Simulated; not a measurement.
Someone proposes this structure and relaxes it. B2Br4, start arrangement: two intended bridges, folded.

```xyz
6

B     -0.2259    -0.2962    -1.2240
B     -0.2259    -0.2962     1.2240
Br    -0.2259    -0.2962    -3.2640
Br    -0.2259    -0.2962     3.2640
Br     1.6060    -0.2962     0.0000
Br    -0.7022     1.4808     0.0000
```
Charge 0, spin multiplicity 1.

The numbers are results of PBE0-D3(BJ)/def2-TZVP, restricted, not measurements.

After 12 energy evaluations the energy has fallen by 4.24 eV and the atoms rearrange to a network that is three-dimensional, 7 bonds (2 B with 4 neighbours, 2 Br with 1 neighbour, 2 Br with 2 neighbours). Against the start: Newly counted as bonds: B1–B2 (2.45 → 1.57 Å). The end point (C2v): first-order saddle, 313i cm⁻¹. The lowest imaginary mode moves mainly B1, B2. The symmetry of the start probably held the run here.
Pushed off the saddle, the structure relaxes by a further 1.33 eV and now the atoms rearrange to a network that is three-dimensional, 5 bonds (2 B with 3 neighbours, 4 Br with 1 neighbour), SMILES BrB(Br)B(Br)Br. No longer counted as bonds: B1–Br6 (2.20 → 3.09 Å), B2–Br5 (2.20 → 3.09 Å). The end point (D2d): very flat minimum (lowest mode 19 cm⁻¹; its symmetry is not resolved).

Final geometry:
```xyz
6

B      0.4230    -0.3248    -0.6427
B     -0.4229     0.3248     0.6427
Br    -0.5233    -1.0689    -2.1116
Br    -0.8975    -0.7816     2.1116
Br     2.3220    -0.3124    -0.6220
Br    -0.9012     2.1626     0.6220
```

Bonds are judged by distance (1.2 times the sum of covalent radii, 1.32 for bridging hydrogen, 1.5 where pieces are held stiffly; atoms across a flat four-ring of two O, N, S or halogen bridges, and doubly bridged s-block atoms, are not joined).
